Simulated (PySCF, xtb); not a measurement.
cyclopentadiene (C₅H₆), SMILES C1=CCC=C1. The values are those of a single conformer.

Harmonic wavenumbers (cm⁻¹) from xtb with GFN2-xTB at its own minimum, in rising order: 328, 505, 705, 766, 773, 785, 870, 879, 908, 982, 1022, 1053, 1067, 1099, 1120, 1223, 1266, 1343, 1395, 1554, 1641, 2953, 2977, 3121, 3126, 3138, 3143.

What does PBE0-D3(BJ)/def2-SVP in PySCF give at its own minimum? (Estimate from the structure and the level; the computed values follow.)

334, 528, 682, 719, 811, 812, 903, 948, 968, 972, 978, 1037, 1098, 1105, 1123, 1262, 1330, 1365, 1416, 1593, 1673, 3048, 3089, 3225, 3235, 3253, 3259. Paired by order, the mean absolute difference is 48 cm⁻¹ and the zero-point energies are 56.8 and 58.3 kcal/mol.
